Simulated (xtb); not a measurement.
xtb input:

```bash
xtb mol.xyz --gfn 2 --sp --chrg 1 --uhf 2
```
mol.xyz:
```
4

Mo     0.25311714     0.05364568     0.34276854
O      1.52642633    -0.74755070    -0.34803102
O     -0.54175153    -1.09331703     1.23332807
Cl    -1.08872461     0.73375431    -1.26345029
```

Problem. Which total energy does the run end on?

Solution. -14.16856 Eh (GFN2-xTB).
